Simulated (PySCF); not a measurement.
Bonds (- single, = double, # triple, : aromatic): C1#C2, C2-C3, C3=O4, C3-C5, C5:C6, C6:C7, C7:C8, C8:C9, C9:C10, C10:C5. C1 carries H11; C6 carries H12; C7 carries H13; C8 carries H14; C9 carries H15; C10 carries H16.

[PySCF 2.14.0 with density-fitted response routines: GIAO CAM-B3LYP/pcSseg-1 shieldings; PBE0-D3(BJ)/def2-SVP geometry; J: B3LYP/pcJ-1 (without the spin–dipole term); one conformer; one averaged value for each set of equivalent atoms; non-relativistic Hamiltonian; isolated molecule]

Problem. List the cross peaks expected in HSQC, COSY and HMBC spectra.

Solution. 

HSQC (one-bond C–H):
```csv
δH,δC,"1J(C,H) (Hz)"
8.44 (H12/H16),139.9 (C6/C10),171
7.67 (H14),144.0 (C8),167
7.56 (H13/H15),136.8 (C7/C9),169
3.14 (H11),87.0 (C1),276
```

COSY cross peaks (|J| ≥ 2 Hz):
```csv
δH,δH,abs. J (Hz),bonds
8.44 (H12/H16),7.56 (H13/H15),8.8,3
7.67 (H14),7.56 (H13/H15),8.3,3
```

HMBC (two and three bonds, |J| ≥ 2.5 Hz):
```csv
δH,δC [abs. J in Hz]
8.44 (H12/H16),"183.4 (C3) [5.4], 144.0 (C8) [8.3], 139.9 (C6/C10) [6.3]"
7.67 (H14),139.9 (C6/C10) [8.1]
7.56 (H13/H15),"144.0 (C5) [7.6], 136.8 (C7/C9) [8.1]"
3.14 (H11),"183.4 (C3) [4.3], 82.9 (C2) [49.4]"
```

Shifts are taken against calculated references (same method and geometry level): TMS for 1H, 13C.

Unscaled 3J(H,H) at this level run about 10 % above measured values. Shifts are as computed, not scaled to solution data. Of 1211 compounds with measured shifts, 218 miss one by over three times the rms of a fit or turn the order of signals round; such compounds aren't used in these exercises.

Wall-clock times with 16 atoms in the input: CAM-B3LYP/pcSseg-1 NMR shielding, 41 s; B3LYP/pcJ-1 indirect spin-spin coupling, 62 s. They ran on one thread of Intel Xeon Platinum 8559C. The times give a sense of scale, and aren't a controlled comparison. The hosts were shared with other jobs, which can slow a run.
